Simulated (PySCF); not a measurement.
Method: TPSSh-D3(BJ)/def2-TZVP // BP86-D3(BJ)/def2-SVP (PySCF). Isolated molecules, 0 K electronic values unless said otherwise. One relaxed conformer stands for a flexible species; it need not be the lowest. 

Reference species: [Mo(NH2)6] (neutral, multiplicity 1).

coordination number: 6
charge on the central atom (Mulliken): 1.57 e
mean distance from the central atom to its bonded neighbours: 2.002 Å

After one change: the coordination number stays essentially unchanged; the charge on the central atom (Mulliken) drops by 0.39 e; the mean distance from the central atom to its bonded neighbours goes up by 0.111 Å.

Which change was made? The new species is one of these.
(A) [Mo(NH2)5(CH3)]
(B) [Mo(NH2)2(CH3)4]
(C) [Mo(NH2)3(CH3)3]
(D) [Mo(NH2)4(CH3)2]

B, [Mo(NH2)2(CH3)4]
